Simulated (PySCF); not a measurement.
H7OSi2, charge +1, triplet, geometry from GFN2-xTB of the parent state (a higher spin typed on purpose: for a closed-shell molecule this is an excited state); PBE0/6-31G (PySCF).

The PySCF input:
```python
from pyscf import gto, scf, dft

mol = gto.Mole()
mol.atom = '''
    Si    1.57259310   -0.32787865    0.43128443
    O     0.04546575   -0.19736209   -0.52085237
    Si   -1.59645535    0.44638018   -0.13762810
    H     2.51490900   -0.40711010   -0.67455778
    H     1.51112540    0.92190961    1.16707567
    H     1.34061387   -1.54617037    1.19083611
    H     0.08210873   -0.66697740   -1.36331658
    H    -2.19054693   -0.67297857    0.57578869
    H    -2.06000854    0.68633742   -1.49582128
    H    -1.22785623    1.60486461    0.65562572
'''
mol.basis = '6-31g'
mol.charge = 1
mol.spin = 2
mol.verbose = 5
mol.build()

mf = dft.UKS(mol)
mf.xc = 'pbe0'
mf.kernel()
```

Question: Write the output that PySCF gives for this input, abridged.

Answer: 
```
PySCF version 2.14.0

[INPUT] verbose = 5
[INPUT] max_memory = 4000
[INPUT] num. atoms = 10
[INPUT] num. electrons = 42
[INPUT] charge = 1
[INPUT] spin (= nelec alpha-beta = 2S) = 2
[INPUT] symmetry False subgroup None
[INPUT] Mole.unit = angstrom
[INPUT] Symbol           X                Y                Z      unit          X                Y                Z       unit  Magmom
[...]
[INPUT] ---------------- BASIS SET ----------------
[INPUT] l, kappa, [nprim/nctr], expnt,             c_1 c_2 ...
[INPUT] O
[...]
                                825.23495         0.0139501
                                188.04696         0.0684451
                                52.9645           0.2327143
                                16.89757          0.470193
                                5.7996353         0.3585209
[...]
                                3.5999336         -0.1480263
                                1.0137618         1.130767
[...]
                                3.5999336         0.3397528
                                1.0137618         0.7271586
[...]
[INPUT] Si
[...]
                                2425.58           0.0149288
                                553.867           0.0728478
                                156.34            0.24613
                                50.0683           0.485914
                                17.0178           0.325002
[...]
                                69.8731           -0.0357146
                                22.3363           -0.114985
                                8.15039           0.0935634
                                3.13458           0.603017
                                1.22543           0.418959
[...]
                                0.572922          0.00431572
                                0.222192          1.09818
[...]
                                69.8731           0.0326679
                                22.3363           0.134721
                                8.15039           0.328678
                                3.13458           0.44964
                                1.22543           0.261372
[...]
                                0.572922          0.253539
                                0.222192          0.800669
[...]
[INPUT] H
[...]
                                2.8253937         0.23472695
                                0.6401217         0.81375733
[...]
nuclear repulsion = 163.679434689177
number of shells = 33
number of NR pGTOs = 142
number of NR cGTOs = 49
basis = 6-31g
ecp = {}

******** <class 'pyscf.dft.uks.UKS'> ********
method = UKS
initial guess = minao
damping factor = 0
level_shift factor = 0
DIIS = <class 'pyscf.scf.diis.CDIIS'>
diis_start_cycle = 1
diis_space = 8
diis_damp = 0
SCF conv_tol = 1e-09
SCF conv_tol_grad = None
SCF max_cycles = 50
direct_scf = True
direct_scf_tol = 1e-13
number electrons alpha = 22  beta = 20
XC library pyscf.dft.libxc version 7.1.2
    S. Lehtola, C. Steigemann, M. J. T. Oliveira, and M. A. L. Marques,  SoftwareX 7, 1–5 (2018)
XC functionals = pbe0
    C. Adamo and V. Barone,  J. Chem. Phys. 110, 6158 (1999)
    M. Ernzerhof and G. E. Scuseria,  J. Chem. Phys. 110, 5029 (1999)
radial grids:
    Treutler-Ahlrichs [JCP 102, 346 (1995); DOI:10.1063/1.469408] (M4) radial grids

becke partition: Becke, JCP 88, 2547 (1988); DOI:10.1063/1.454033
pruning grids: <function nwchem_prune>
grids dens level: 3
symmetrized grids: False
atomic radii adjust function: <function treutler_atomic_radii_adjust>
small_rho_cutoff = 0
Set gradient conv threshold to 3.16228e-05
atom Si rad-grids = 80, ang-grids = [ 50  50  50  50  50  50  50  50  50  50  50  50  50  50  50  50  50  50
  50  50  50  50  50  86  86  86  86  86  86  86  86  86  86  86  86  86
 350 350 350 350 350 350 350 350 434 434 434 434 434 434 434 434 434 434
 434 434 434 434 434 434 434 434 350 350 350 350 350 350 350 350 350 350
 350 350 350 350 350 350 350 350]
[...]

  alpha mo_energy =
[-6.64846909e+01 -6.64846286e+01 -1.95735865e+01 -5.57728363e+00
 -5.57721821e+00 -3.91264080e+00 -3.91257728e+00 -3.91019231e+00
 -3.91012703e+00 -3.90738989e+00 -3.90732459e+00 -1.37580818e+00
 -8.66251751e-01 -8.60864873e-01 -7.47583298e-01 -7.19892906e-01
 -6.89828416e-01 -6.04242577e-01 -5.90192331e-01 -5.87380040e-01
 -5.77849966e-01 -3.02562291e-01 -1.92901711e-01 -1.31105190e-01
 -1.24509609e-01 -1.04424922e-01 -9.50614887e-02 -8.82637734e-02
 -8.12712287e-02 -5.16554290e-02  2.17353161e-02  2.73792766e-02
  5.36417868e-02  6.17496879e-02  6.73430079e-02  9.43599496e-02
  1.13244048e-01  1.57290377e-01  6.32573462e-01  6.59153387e-01
  7.16315982e-01  7.60095320e-01  7.62875266e-01  7.95771497e-01
  7.98430837e-01  8.52673563e-01  9.28737453e-01  9.78989985e-01
  1.21720657e+00]
  beta  mo_energy =
[-6.64831026e+01 -6.64830386e+01 -1.95570150e+01 -5.57541972e+00
 -5.57535157e+00 -3.90815797e+00 -3.90808968e+00 -3.90728668e+00
 -3.90722096e+00 -3.90643527e+00 -3.90636632e+00 -1.33600240e+00
 -8.48576156e-01 -8.42793562e-01 -7.16704014e-01 -6.62349100e-01
 -6.46664271e-01 -5.76341473e-01 -5.68005365e-01 -5.65032436e-01
 -4.87521949e-01 -2.21987724e-01 -1.53811584e-01 -1.12962937e-01
 -1.01406689e-01 -9.20001717e-02 -7.67194472e-02 -7.23170895e-02
 -6.50267298e-02 -4.11114336e-02  3.65126323e-02  3.95823226e-02
  6.25601341e-02  7.16730745e-02  7.69784704e-02  1.10232527e-01
  1.33566475e-01  1.71554924e-01  6.59890842e-01  6.88182643e-01
  7.34878683e-01  7.72562801e-01  7.85168578e-01  8.17157174e-01
  8.25320681e-01  8.60176223e-01  9.39245428e-01  9.90890007e-01
  1.24186717e+00]
multiplicity <S^2> = 2.0046913  2S+1 = 3.0031259
nelec by numeric integration = [21.99998929 19.99999527]
E1 = -1225.2506787361617  E2 = 404.1101500781202  Ecoul = 456.43426066870535  Exc = -52.32411059058515
cycle= 13 E= -657.461093968864  delta_E= -3.05e-10  |g|= 3.62e-06  |ddm|= 5.3e-05

  alpha mo_energy =
[-6.64846914e+01 -6.64846298e+01 -1.95735843e+01 -5.57728406e+00
 -5.57721915e+00 -3.91264122e+00 -3.91257820e+00 -3.91019275e+00
 -3.91012800e+00 -3.90739035e+00 -3.90732555e+00 -1.37580670e+00
 -8.66251036e-01 -8.60864391e-01 -7.47583226e-01 -7.19891700e-01
 -6.89828414e-01 -6.04242991e-01 -5.90192662e-01 -5.87380505e-01
 -5.77850469e-01 -3.02562215e-01 -1.92901866e-01 -1.31104764e-01
 -1.24509688e-01 -1.04425127e-01 -9.50611893e-02 -8.82645591e-02
 -8.12719784e-02 -5.16551519e-02  2.17351739e-02  2.73786134e-02
  5.36417481e-02  6.17498341e-02  6.73425006e-02  9.43595418e-02
  1.13243844e-01  1.57290417e-01  6.32574630e-01  6.59153460e-01
  7.16316200e-01  7.60095665e-01  7.62875319e-01  7.95771582e-01
  7.98431793e-01  8.52670811e-01  9.28737208e-01  9.78991122e-01
  1.21720744e+00]
  beta  mo_energy =
[-6.64831032e+01 -6.64830398e+01 -1.95570129e+01 -5.57542020e+00
 -5.57535253e+00 -3.90815846e+00 -3.90809067e+00 -3.90728717e+00
 -3.90722193e+00 -3.90643574e+00 -3.90636728e+00 -1.33600115e+00
 -8.48575419e-01 -8.42793127e-01 -7.16704070e-01 -6.62349088e-01
 -6.46663983e-01 -5.76342097e-01 -5.68005804e-01 -5.65032785e-01
 -4.87521784e-01 -2.21987769e-01 -1.53811767e-01 -1.12963276e-01
 -1.01406140e-01 -9.20002665e-02 -7.67198908e-02 -7.23169554e-02
 -6.50272033e-02 -4.11114868e-02  3.65124661e-02  3.95816641e-02
  6.25600082e-02  7.16732232e-02  7.69780770e-02  1.10232100e-01
  1.33566216e-01  1.71554910e-01  6.59891527e-01  6.88182788e-01
  7.34879136e-01  7.72562888e-01  7.85168992e-01  8.17157516e-01
  8.25320926e-01  8.60174312e-01  9.39245267e-01  9.90890900e-01
  1.24186796e+00]
multiplicity <S^2> = 2.0046913  2S+1 = 3.0031259
nelec by numeric integration = [21.99998929 19.99999527]
E1 = -1225.25065801387  E2 = 404.11012935579674  Ecoul = 456.434238005476  Exc = -52.32410864967926
Extra cycle  E= -657.461093968896  delta_E= -3.17e-11  |g|= 3.53e-06  |ddm|= 1.62e-05
converged SCF energy = -657.461093968896  <S^2> = 2.0046913  2S+1 = 3.0031259
```
